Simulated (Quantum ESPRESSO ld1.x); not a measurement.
These are the eigenvalues of the occupied orbitals of an atom or ion with whole-number occupations (eV). Method: scalar-relativistic Kohn-Sham, LDA (Slater exchange, VWN5 correlation), spin-polarised, spherical densities, point nucleus; computed with ld1.x of Quantum ESPRESSO 7.5.

1s up: -143096.838
1s down: -143096.669
2s up: -27817.392
2s down: -27817.190
2p up: -22346.685
2p down: -22346.454
3s up: -7358.597
3s down: -7357.301
3p up: -5870.950
3p down: -5869.583
3d up: -4755.212
3d down: -4754.068
4s up: -2112.103
4s down: -2111.066
4p up: -1628.279
4p down: -1627.286
4d up: -1203.516
4d down: -1202.423
4f up: -774.139
4f down: -772.709
5s up: -642.247
5s down: -638.275
5p up: -485.307
5p down: -480.556
5d up: -336.965
5d down: -331.589
6s up: -240.637
6s down: -234.453
5f up: -195.862
6p up: -192.268
7d up: -84.181

Which element is it, and in what charge state? The configuration may be excited. Open shells, if any, are filled with parallel spins first.

Answer. Z = 100, fermium, charge +11: Fm11+ in [Hg] 5f6 6p2 7d1. The list shows which subshells hold electrons but not how many an open one holds; the 1s level, -5258.7 hartree, gives Z - s = 102.6 by -(Z - s)^2/2, which with screening and relativity narrows Z to a few neighbours, and the depths of the outer levels then fix element, charge and occupations together.

The run behind this needed 0.95 s of wall time on one thread (processor not recorded).
